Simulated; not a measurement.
# Ligand exchange: GeH3Cl + C2H4ClI → GeH3I + C2H4Cl2

Species: GeH3Cl (chlorogermane) `[Cl][GeH3]`, singlet; C2H4ClI `CC(Cl)I`, singlet; GeH3I `[GeH3][I]`, singlet; C2H4Cl2 (1,1-dichloroethane) `CC(Cl)Cl`, singlet. The partners trade Cl for I: Ge–Cl and C–I bonds give way to Ge–I and C–Cl.

Shapes, held fixed at every level: PBE0-D4/def2-TZVP. Programs: an electronic-structure code. The zero-point and thermal change to 298 K, harmonic and unscaled (PBE0-D4/def2-TZVP), is +0.6 kJ/mol.

```csv
level,kind,ΔH(298 K) (kJ/mol),less CCSD(T)/def2-TZVPP,core time (sum over the molecules)
SPW92/def2-TZVPP,LDA,-7.6,-11.1,10 s
B3LYP-D4/def2-TZVPP,global hybrid,+0.2,-3.3,32 s
B2PLYP/def2-TZVPP,double hybrid,+0.4,-3.1,43 s
MP2/def2-TZVPP,perturbation theory,+5.3,+1.8,–
CCSD(T)/def2-SVP,coupled cluster or CI,-7.3,-10.8,28 s
CCSD/def2-SVP,coupled cluster or CI,-8.3,-11.8,–
CCSD(T)/def2-TZVPP,coupled cluster or CI,+3.5,0.0,9.8 min
```

The highest level, CCSD(T)/def2-TZVPP, gives ΔH(298 K) = +3.5 kJ/mol; the levels span -8.3 to +5.3. That is about zero within the method's error. They disagree on the sign: 4 of 7 are positive. The column of differences is taken from that level and isn't an error. No measured value is set beside it here. For atoms past krypton def2 sets carry core potentials with scalar relativity. Relativity is left out for Ge unless named. Correlated rows may include outer-core shells of Ge, I, which these sets cover unevenly. Core time is wall time times threads, on shared x86 and Arm servers, and rough.

Timing: 24 timed runs behind this (inputs of 5 to 8 atoms) took 0.45 s to 2 min of wall time each (median 3.6 s), on 2 to 4 threads of Arm Neoverse V2 or Intel Xeon Platinum 8488C (where recorded). Among them: CCSD(T)/def2-SVP single point (4 runs), 0.7 to 3.7 s each; PBE0-D4/def2-TZVP vibrational analysis (4 runs), 13 s to 2 min each. This isn't a like-for-like benchmark. Some hosts were shared, and the program was a development build.
